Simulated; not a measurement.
One change: `[CH3][AlH][SiH](C)S` becomes `C[SiH](S)[AlH][OH]`.

PBE0-D4/def2-TZVP geometries, multiplicity 1. Each molecule was computed in one conformer, which needn't be the lowest.

| property | `[CH3][AlH][SiH](C)S` |
| --- | --- |
| HOMO–LUMO gap (ωB97M-V/def2-TZVPP) / eV | 9.02 |
| size of the dipole moment (B3LYP/def2-TZVPP) / D | 2.05 |
| HOMO–LUMO gap (PBE0/def2-TZVPP) / eV | 5.37 |
| size of the dipole moment (ωB97M-V/def2-TZVPP) / D | 2.06 |
| HOMO energy (ωB97M-V/def2-TZVPP) / eV | -9.16 |
| HOMO energy (PBE/def2-TZVPP) / eV | -5.90 |

Question: What does the change do to each property? (An estimate is asked.)

Answer: The calculation gave: 
```json
{"property": "HOMO–LUMO gap (ωB97M-V/def2-TZVPP) / eV", "`C[SiH](S)[AlH][OH]`": "10.01", "shift": "0.99"}
{"property": "size of the dipole moment (B3LYP/def2-TZVPP) / D", "`C[SiH](S)[AlH][OH]`": "1.72", "shift": "-0.33"}
{"property": "HOMO–LUMO gap (PBE0/def2-TZVPP) / eV", "`C[SiH](S)[AlH][OH]`": "6.39", "shift": "1.02"}
{"property": "size of the dipole moment (ωB97M-V/def2-TZVPP) / D", "`C[SiH](S)[AlH][OH]`": "1.68", "shift": "-0.38"}
{"property": "HOMO energy (ωB97M-V/def2-TZVPP) / eV", "`C[SiH](S)[AlH][OH]`": "-8.63", "shift": "0.53"}
{"property": "HOMO energy (PBE/def2-TZVPP) / eV", "`C[SiH](S)[AlH][OH]`": "-5.63", "shift": "0.27"}
```

With PBE0 the HOMO rises by 0.45 eV and the LUMO rises by 1.47 eV, so the gap widens by about 1.02 eV. PBE moves the HOMO by 0.27 eV and ωB97M-V by 0.53 eV. Dipoles are sizes alone; their direction can turn.

B3LYP here is the variant with VWN-RPA as its local correlation; programs differ in this.

Positive LUMOs are unbound, so they and the gaps depend on the basis.

Wall-clock times of runs on species here (12 to 14 atoms): PBE0-D4/def2-TZVPP single point (2 runs), 4.2 s each; wB97M-V/def2-TZVPP single point (2 runs), 15 to 16 s each; PBE0-D4/def2-TZVP relaxation (2 runs), 50 to 79 s each. They ran on 4 threads of Arm Neoverse V2. The hosts were shared, so the times are rough. The program was a development build.
